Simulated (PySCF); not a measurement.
# Correlation energy of Pu⁸¹⁺ (plutonium, charge +81)

[Ne] 3s2 3p1, 2P determinant. Calculation: PySCF 2.14, in an even-tempered Gaussian basis (16 s from 29 bohr⁻², ratio 2.5; 10 p from 37 bohr⁻², ratio 2.5; 4 d from 140 bohr⁻², ratio 2.7; 4 f from 210 bohr⁻², ratio 2.7); the non-relativistic Hamiltonian (point nucleus). Frozen: 1s2; 11 electrons correlated; the 17 highest virtual orbitals of each spin left out.

| level | correlation energy (mhartree) |
| --- | --- |
| CCSD | -629.42 |
| (T) | -1.63 |
| CCSD(T) | -631.05 |

Diagnostics: T1 = 0.00061, D1 = 0.0026, largest double amplitude 0.084.

A non-relativistic calculation at this Z misses sizeable relativistic shifts. Spin-orbit coupling, absent here, splits the open shell strongly.

Cost of the coupled-cluster step: roughly 30 core-seconds, for 11 correlated electrons.

Iterations:

```
CC2 = 0
CCSD nocc = (np.int64(6), np.int64(5)), nmo = (76, 76)
frozen orbitals [[0, 77, 78, 79, 80, 81, 82, 83, 84, 85, 86, 87, 88, 89, 90, 91, 92, 93], [0, 77, 78, 79, 80, 81, 82, 83, 84, 85, 86, 87, 88, 89, 90, 91, 92, 93]]
max_cycle = 100
direct = 0
conv_tol = 1e-08
conv_tol_normt = 1e-06
diis_space = 8
diis_start_cycle = 0
Init t2, MP2 energy = -0.552221326029425
Init E_corr(UCCSD) = -0.552221326030161
cycle = 1  E_corr(UCCSD) = -0.603161275395616  dE = -0.0509399494  norm(t1,t2) = 0.0267582
cycle = 2  E_corr(UCCSD) = -0.620163178727777  dE = -0.0170019033  norm(t1,t2) = 0.00962222
cycle = 3  E_corr(UCCSD) = -0.629475598709985  dE = -0.00931241998  norm(t1,t2) = 0.00349426
cycle = 4  E_corr(UCCSD) = -0.629419674290025  dE = 5.592442e-05  norm(t1,t2) = 5.4989e-05
cycle = 5  E_corr(UCCSD) = -0.629423908322497  dE = -4.23403247e-06  norm(t1,t2) = 2.08771e-06
cycle = 6  E_corr(UCCSD) = -0.629422864428769  dE = 1.04389373e-06  norm(t1,t2) = 3.23306e-07
cycle = 7  E_corr(UCCSD) = -0.629422977275877  dE = -1.12847107e-07  norm(t1,t2) = 6.6591e-08
cycle = 8  E_corr(UCCSD) = -0.629423003923774  dE = -2.66478978e-08  norm(t1,t2) = 2.57395e-08
cycle = 9  E_corr(UCCSD) = -0.629423018509185  dE = -1.4585411e-08  norm(t1,t2) = 1.60805e-08
cycle = 10  E_corr(UCCSD) = -0.629423046145197  dE = -2.76360116e-08  norm(t1,t2) = 1.08131e-08
cycle = 11  E_corr(UCCSD) = -0.629423046476562  dE = -3.31364713e-10  norm(t1,t2) = 2.93132e-09
UCCSD converged
E(UCCSD) = -18076.54204182526  E_corr = -0.6294230464765617
UCCSD(T) correction = -0.00163333825738466
```

At this charge a non-relativistic calculation is a model, useful for the Z dependence of the correlation energy.
